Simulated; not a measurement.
Values are calculated unless marked as measured or tabulated.
Neutral silicon, configuration [Ne] 3s2 3p2. Code: a radial shooting solver on a logarithmic mesh with Libxc functionals. Model: non-relativistic Kohn-Sham, r2SCAN, spin-polarised, spherical densities, point nucleus; open shells are filled with parallel spins first; meta-GGA in the generalised Kohn-Sham scheme.

Normalised radial functions P(r) = r R(r), r in bohr:

r	2p up	2p down
0.01245	0.0123	0.0123
0.01415	0.0157	0.0157
0.01608	0.0200	0.0200
0.01813	0.0251	0.0251
0.02061	0.0319	0.0318
0.02342	0.0404	0.0404
0.02641	0.0503	0.0503
0.03002	0.0634	0.0634
0.03384	0.0785	0.0785
0.03846	0.0983	0.0982
0.04372	0.1226	0.1225
0.04929	0.1502	0.1500
0.05602	0.1855	0.1853
0.06367	0.2278	0.2276
0.07179	0.2746	0.2744
0.08159	0.3329	0.3325
0.09273	0.4002	0.3998
0.1046	0.4719	0.4714
0.1188	0.5570	0.5565
0.134	0.6445	0.6438
0.1523	0.7446	0.7438
0.1731	0.8496	0.8487
0.1951	0.9490	0.9480
0.2218	1.0516	1.0506
0.2521	1.1452	1.1441
0.2842	1.2196	1.2185
0.323	1.2781	1.2772
0.3642	1.3079	1.3072
0.4139	1.3083	1.3078
0.4705	1.2736	1.2735
0.5304	1.2091	1.2094
0.6029	1.1089	1.1096
0.6852	0.9819	0.9829
0.7726	0.8459	0.8470
0.8781	0.6924	0.6936
0.998	0.5409	0.5418
1.125	0.4093	0.4100
1.279	0.2876	0.2880
1.442	0.1958	0.1954
1.639	0.1246	0.1217
1.863	0.0734	0.0714
2.1	0.0414	0.0400
2.387	0.0205	0.0195
2.713	0.0092	0.0086
3.059	0.0039	0.0036
3.476	0.0014	0.0012
3.951	0.0004	0.0004
4.455	0.0001	0.0001
5.063	0.0000	0.0000
5.709	0.0000	0.0000
6.488	0.0000	0.0000
7.374	0.0000	0.0000
8.314	0.0000	0.0000
9.449	0.0000	0.0000

2p up: eigenvalue -97.570 eV, 0 radial nodes, <r> = 0.537 bohr, 90 % of the charge inside 0.900 bohr. 2p down: eigenvalue -97.315 eV, 0 radial nodes, <r> = 0.537 bohr, 90 % of the charge inside 0.900 bohr.

Cost: the calculation behind this took 0.15 s of wall time on one thread (processor not recorded).
